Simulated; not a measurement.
Neutral gallium, 31 electrons, occupied as [Ar] 3d10 4s2 4p1.

Calculated with a radial shooting solver on a logarithmic mesh with Libxc functionals: Dirac Kohn-Sham, PW91, spin-unpolarised, spherical densities, finite nucleus; open shells are shared between the two j in proportion to 2j + 1; Fermi nuclear charge, rms radius 3.9973 fm.

Energy parts (eV):
part                       energy
total                  -52911.434
kinetic                 53960.889
electron-nucleus      -127656.121
Hartree                 22851.877
exchange-correlation    -2068.078

Orbitals (lengths in bohr, moments of r in powers of bohr; r(max) is where P^2 peaks; r(90%) holds 90 % of the orbital's charge):
orbital	occ.	eigenvalue (eV)	r(max)	<r^2>	r(90%)	<r>	small-component weight
1s1/2	2	-10228.93	0.03178	0.003178	0.0868	0.04860	1.25e-02
2s1/2	2	-1262.091	0.1825	0.05592	0.337	0.2176	2.41e-03
2p1/2	2	-1117.467	0.1444	0.04355	0.308	0.1883	2.40e-03
2p3/2	4	-1089.793	0.1473	0.04506	0.313	0.1918	2.36e-03
3s1/2	2	-148.0728	0.5645	0.4907	0.977	0.6517	5.45e-04
3p1/2	2	-101.3290	0.5612	0.5327	1.04	0.6718	4.95e-04
3p3/2	4	-97.6969	0.5695	0.5499	1.05	0.6826	4.83e-04
3d3/2	4	-19.5097	0.5312	0.8544	1.39	0.8067	3.47e-04
3d5/2	6	-19.0475	0.5341	0.8689	1.40	0.8132	3.43e-04
4s1/2	2	-9.0208	1.892	6.355	3.57	2.336	5.11e-05
4p1/2	0.333333	-2.6980	2.499	13.85	5.45	3.374	2.47e-05
4p3/2	0.666667	-2.5806	2.547	14.45	5.57	3.446	2.38e-05

The highest occupied level is 4p3/2 at -2.581 eV. Summed over all electrons, <r^2> = 40.22 bohr^2, which gives a Langevin (diamagnetic) susceptibility term of -31.9 x 10^-6 cm^3/mol. The electron density at the nucleus is 2.825e+04 e/bohr^3. For comparison, the ionisation energy in NIST's Atomic Spectra Database is 5.999 eV (measured). In exact Kohn-Sham theory the highest level is minus the ionisation energy, but local and semilocal functionals leave it too shallow, through self-interaction and a potential that decays too fast; potentials with the right tail come closer. The density falls to 0.001 e/bohr^3 at r = 4.40 bohr.

Beside tabulated values, note that spin-unpolarised runs miss the spin-polarisation part of the exchange energy of open shells.

Run time: the calculation behind this took 0.09 s of wall time on one thread (processor not recorded).
